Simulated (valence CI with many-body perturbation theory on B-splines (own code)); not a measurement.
## Ds28+: E2, M1 decay

Level of theory: relativistic CI+MBPT: four valence electrons over a frozen Dirac-Fock core [Xe] 4f14 5d10, a basis of 7 s, 7 p, 7 d, 7 f, 4 g, 2 h functions for each j, with the one-electron correlation potential Σ1, the two-electron term Σ2, the three-electron term Σ3, Breit, model QED; selected CI, second order for the rest, scaled by the run's own slope (own B-spline code, finite nucleus).

The last digits are not significant, and no measured levels were compared; by estimate large intervals hold to a few tenths of a per cent, small ones and those within an open d or f shell to about a per cent. The start configuration was taken from a lighter ion of the sequence.

Lines 1 to 50 of 120 in falling wavelength, among levels below 289730 cm⁻¹, chosen from the decays that carry over 1 % of a level's rate. Wavelengths and rates use the calculated energies. Electric multipoles are in the length gauge, E1 and E2 with the static RPA response of the core. S is in atomic units (e²a₀⁴ for E2 and M2, e²a₀⁶ for E3), for M1 in squared Bohr magnetons. Weak lines are less certain than strong ones. Lines between different terms over intervals too small for the method are left out, as are lines whose strength nearly cancels. Where a level lies close to another of its J and parity, the split of strength between their lines is uncertain.

Levels are named by their leading jj configuration (3d3/2^4 stands for four electrons in 3d with j = 3/2), which in mixed levels can hold well under half, so a name can repeat and another be missing. Letters in brackets count levels of one name in rising energy.

```tsv
λ vac (nm)	Upper	Lower	Type	A (s⁻¹)	S (a.u.)
3171	(5f5/2^3 5f7/2) J=8	(5f5/2^3 5f7/2) J=7	M1	2.93e-01	5.88e+00
2048	(5f5/2^3 5f7/2) J=7	(5f5/2^3 5f7/2) J=6 [a]	M1	2.07e+00	9.87e+00
1041	(5f5/2^3 5f7/2) J=3 [a]	(5f5/2^3 5f7/2) J=4 [a]	M1	1.69e+01	4.95e+00
830.8	(5f5/2^3 6s) J=5	(5f5/2^3 6s) J=4	M1	5.16e+01	1.21e+01
560.3	(5f5/2^3 5f7/2) J=6 [a]	(5f5/2^3 5f7/2) J=5 [a]	M1	1.58e+02	1.34e+01
505.6	(5f5/2^4) J=2	(5f5/2^4) J=4	E2	8.52e-03	1.26e-01
480.7	(5f5/2^2 5f7/2^2) J=8 [b]	(5f5/2^2 5f7/2^2) J=7 [a]	M1	7.93e+01	5.55e+00
447.4	(5f5/2^2 5f7/2 6s) J=7 [a]	(5f5/2^2 5f7/2 6s) J=6 [a]	M1	3.62e+02	1.81e+01
425.6	(5f5/2^3 5f7/2) J=4 [b]	(5f5/2^3 5f7/2) J=3 [b]	M1	1.79e+02	4.60e+00
389.1	(5f5/2^3 5f7/2) J=5 [b]	(5f5/2^3 5f7/2) J=4 [a]	M1	1.43e+02	3.43e+00
378.9	(5f5/2^3 5f7/2) J=4 [b]	(5f5/2^3 5f7/2) J=3 [a]	M1	4.55e+01	8.26e-01
377.2	(5f5/2^2 5f7/2 6s) J=6 [b]	(5f5/2^2 5f7/2 6s) J=5 [a]	M1	8.80e+01	2.28e+00
316.6	(5f5/2^2 5f7/2 6s) J=2 [a]	(5f5/2^3 6s) J=2 [b]	M1	1.67e+02	9.82e-01
290.7	(5f5/2^2 5f7/2^2) J=6 [b]	(5f5/2^2 5f7/2^2) J=6 [a]	M1	1.25e+02	1.49e+00
289.3	(5f5/2^2 5f7/2^2) J=0 [a]	(5f5/2^3 5f7/2) J=1 [b]	M1	3.55e+02	3.19e-01
277.8	(5f5/2^3 5f7/2) J=4 [b]	(5f5/2^3 5f7/2) J=4 [a]	M1	3.79e+01	2.71e-01
274.6	(5f5/2 5f7/2^2 6s) J=7 [a]	(5f5/2^2 5f7/2 6s) J=6 [b]	M1	1.72e+02	1.98e+00
271.9	(5f5/2^3 5f7/2) J=4 [c]	(5f5/2^3 5f7/2) J=3 [b]	M1	6.28e+02	4.21e+00
266.0	(5f5/2^3 5f7/2) J=5 [c]	(5f5/2^2 6s^2) J=4	M1	1.33e+02	1.02e+00
261.3	(5f5/2^3 5f7/2) J=5 [b]	(5f5/2^3 5f7/2) J=5 [a]	M1	9.85e+01	7.17e-01
254.2	(5f5/2^2 5f7/2^2) J=5 [a]	(5f5/2^3 5f7/2) J=5 [b]	M1	7.65e+02	5.13e+00
252.8	(5f5/2^2 5f7/2^2) J=4 [b]	(5f5/2^3 5f7/2) J=4 [b]	M1	2.59e+02	1.40e+00
248.0	(5f5/2^4) J=0	(5f5/2^4) J=2	E2	1.40e+00	1.17e-01
244.8	(5f5/2^2 5f7/2 6s) J=4 [c]	(5f5/2^3 6s) J=3	M1	2.02e+03	9.86e+00
244.7	(5f5/2^2 5f7/2^2) J=6 [a]	(5f5/2^3 5f7/2) J=6 [a]	M1	5.65e+02	3.99e+00
242.4	(5f5/2^3 5f7/2) J=2 [c]	(5f5/2^3 5f7/2) J=2 [b]	M1	4.49e+02	1.19e+00
239.7	(5f5/2^3 5f7/2) J=1 [a]	(5f5/2^4) J=2	M1	1.58e+03	2.41e+00
238.3	(5f5/2^2 5f7/2 6s) J=2 [a]	(5f5/2^3 6s) J=2 [a]	M1	4.49e+02	1.13e+00
238.1	(5f5/2^3 5f7/2) J=1 [b]	(5f5/2^4) J=0	M1	2.03e+03	3.05e+00
233.7	(5f5/2^2 5f7/2 6s) J=1 [a]	(5f5/2^3 6s) J=2 [b]	M1	2.84e+02	4.03e-01
233.3	(5f5/2^2 5f7/2 6s) J=3 [a]	(5f5/2^3 6s) J=2 [a]	M1	9.96e+02	3.28e+00
230.6	(5f5/2 5f7/2^2 6s) J=7 [a]	(5f5/2^2 5f7/2 6s) J=7 [a]	M1	6.15e+02	4.20e+00
221.5	(5f5/2^2 5f7/2^2) J=7 [a]	(5f5/2^3 5f7/2) J=7	M1	1.40e+03	8.44e+00
218.6	(5f5/2^2 5f7/2 6s) J=6 [a]	(5f5/2^3 6s) J=5	M1	3.78e+03	1.90e+01
218.3	(5f5/2^3 5f7/2) J=5 [a]	(5f5/2^4) J=4	M1	3.79e+03	1.61e+01
212.7	(5f5/2^2 5f7/2 6s) J=2 [a]	(5f5/2^3 6s) J=1	M1	1.22e+03	2.17e+00
212.3	(5f5/2^2 5f7/2^2) J=3 [b]	(5f5/2^3 5f7/2) J=4 [b]	M1	6.54e+02	1.62e+00
212.1	(5f5/2^3 5f7/2) J=3 [c]	(5f5/2^3 5f7/2) J=3 [b]	M1	2.30e+02	5.69e-01
211.0	(5f5/2^2 5f7/2^2) J=8 [a]	(5f5/2^3 5f7/2) J=8	M1	2.24e+03	1.33e+01
207.5	(5f5/2^3 5f7/2) J=3 [a]	(5f5/2^4) J=2	M1	3.96e+02	9.18e-01
206.1	(5f5/2^2 5f7/2^2) J=3 [a]	(5f5/2^3 5f7/2) J=2 [b]	M1	3.78e+02	8.59e-01
206.1	(5f5/2^2 5f7/2 6s) J=5 [a]	(5f5/2^3 6s) J=5	M1	1.13e+02	4.02e-01
205.9	(5f5/2^3 5f7/2) J=4 [b]	(5f5/2^3 5f7/2) J=5 [a]	M1	2.59e+01	7.54e-02
205.8	(5f5/2^3 5f7/2) J=2 [c]	(5f5/2^3 5f7/2) J=2 [a]	M1	2.53e+02	4.08e-01
205.3	(5f5/2^2 5f7/2^2) J=3 [b]	(5f5/2^2 6s^2) J=2	M1	7.18e+02	1.61e+00
203.6	(5f5/2^3 5f7/2) J=2 [a]	(5f5/2^4) J=2	M1	1.62e+03	2.54e+00
203.5	(5f5/2^3 5f7/2) J=3 [c]	(5f5/2^3 5f7/2) J=2 [a]	M1	5.20e+02	1.14e+00
202.9	(5f5/2^3 5f7/2) J=4 [c]	(5f5/2^3 5f7/2) J=4 [a]	M1	1.97e+02	5.48e-01
202.0	(5f5/2^3 5f7/2) J=2 [c]	(5f5/2^3 5f7/2) J=3 [a]	M1	2.13e+02	3.25e-01
200.6	(5f5/2^2 5f7/2^2) J=4 [b]	(5f5/2^3 5f7/2) J=5 [b]	M1	3.26e+02	8.79e-01
```

Run time: the run behind this took 3 min of wall time on one thread of Intel Xeon at 2.3 GHz. The host was shared with other jobs, which can slow a run.
